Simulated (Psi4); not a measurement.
Cl2Mn (SMILES [Cl][Mn][Cl]), sextet, at a GFN2-xTB geometry (such geometries of metal compounds can be far from the true shape). Base run: HF/def2-TZVPD run with Psi4 1.11.

Input for Psi4:
```
memory 2 GB

molecule mol {
0 6
  Mn    0.000000    0.000000    0.000000
  Cl    0.000000    0.000000    1.976145
  Cl   -0.000000   -0.000000   -1.976145
}

set basis def2-tzvpd
set reference uhf

energy('scf')
print_variables()
```

The base run was repeated with changes; each row names its change, and settings that it needs were set with it.

| change | ΔE vs base (mEh) | basis functions | orbitals kept | SCF cycles |
|---|---|---|---|---|
| base | 0.000 | 140 | 140 | 13 |
| s_orthogonalization = partialcholesky | 0.000 | 140 | 140 | 13 |
| s_tolerance = 1e-2 (with s_orthogonalization canonical) | 4.029 | 140 | 134 | 13 |
| puream = off | -2.985 | 159 | 159 | 13 |
| s_tolerance = 1e-5 (with s_orthogonalization canonical) | 0.000 | 140 | 140 | 13 |
| s_tolerance = 1e-6 (with s_orthogonalization canonical) | 0.000 | 140 | 140 | 13 |
| s_tolerance = 1e-4 (with s_orthogonalization canonical) | 0.000 | 140 | 140 | 13 |
| s_tolerance = 1e-3 (with s_orthogonalization canonical) | 0.358 | 140 | 139 | 13 |
| s_orthogonalization = symmetric | 0.000 | 140 | 140 | 13 |

Open shells are given as the SCF converged; they aren't shown to be the lowest states, and a large step between rows can be another state.
